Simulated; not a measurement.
Reaction (hydrogenolysis of a C–N bond): `N[CH](F)[GeH3]` + H₂ → `F[CH2][GeH3]` + NH₃

Isolated molecules relaxed with PBE0-D4/def2-TZVP; ΔE leaves out vibrations. CBS: MP2 limit from def2 TZ/QZ plus the TZ coupled-cluster correction, frozen cores. This one scheme is used for every species. For Ge outer-core shells are correlated without core-valence functions, which leaves a few kJ/mol of doubt a bond. Scalar relativity is left out up to krypton. One conformer a species, not always the lowest.

`N[CH](F)[GeH3]`:

```xyz
10

N    -1.238   -0.080   -0.867
C    -0.396    0.609    0.017
F     0.249    1.720   -0.584
Ge    1.016   -0.583    0.738
H    -0.747   -0.505   -1.641
H    -2.004    0.484   -1.214
H    -0.993    1.032    0.829
H     1.624   -1.355   -0.446
H     2.098    0.250    1.436
H     0.390   -1.573    1.732
```

H₂:

Cartesian coordinates in Å:
```
H -0.034 0.144 -0.342
H 0.034 -0.144 0.342
```

`F[CH2][GeH3]`:

```xyz
8

F     1.311   -0.729   -1.270
C     0.192    0.044   -1.001
Ge   -0.227   -0.005    0.928
H    -0.644   -0.346   -1.588
H     0.396    1.068   -1.327
H     0.960    0.550    1.728
H    -1.471    0.868    1.173
H    -0.517   -1.450    1.357
```

NH₃:

Cartesian coordinates in Å:
```
N 0.276 0.033 -0.048
H -0.096 -0.777 -0.530
H 0.079 -0.091 0.937
H -0.259 0.835 -0.359
```

| level | ΔE (kJ/mol) |
| --- | --- |
| MP2/def2-TZVPP | -49.9 |
| SCS-MP2/def2-TZVPP | -54.0 |

Problem. What does CCSD(T)/CBS give? (Estimate.)

Solution. Computed: -53.2 kJ/mol. The listed levels differ from it by 3.3, -0.8 kJ/mol.

Largest T1 diagnostic among the species: 0.012.

In def2-TZVPP, CCSD(T) changes the Hartree–Fock value by +18.3 kJ/mol (the triples alone add +4.9 kJ/mol) and MP2 changes it by +21.4 kJ/mol. From PBE to PBE0 (25 % exact exchange), in def2-TZVPP and without D4, ΔE moves by −5.8 kJ/mol. The D4 term adds +7.7 kJ/mol with B3LYP and +4.1 kJ/mol with PBE0; it sums over pairs of atoms, weighted by their polarisabilities, and B3LYP, whose exchange is more repulsive, gets the larger term.

B3LYP here is the variant with VWN-RPA as its local correlation; programs differ in this.

CCSD(T)/CBS has its own doubt, a few kJ/mol and more with outer-core shells, so smaller differences from it don't rank the levels.

Wall-clock times of runs on species here (2 to 10 atoms): PBE0-D4/def2-TZVPP single point (4 runs), 0.05 to 2.6 s each on 2 to 4 threads; PBE0-D4/def2-TZVP vibrational analysis (3 runs), 0.15 to 85 s each on 2 threads; PBE0-D4/def2-TZVP relaxation (4 runs), 0.15 to 17 s each on 2 to 4 threads; CCSD(T)/def2-TZVPP single point (4 runs), 0.1 to 64 s each on 2 to 4 threads. They ran on various AMD EPYC, Arm Neoverse and Intel Xeon processors (where recorded). Some hosts were shared with other jobs. The program was a development build.
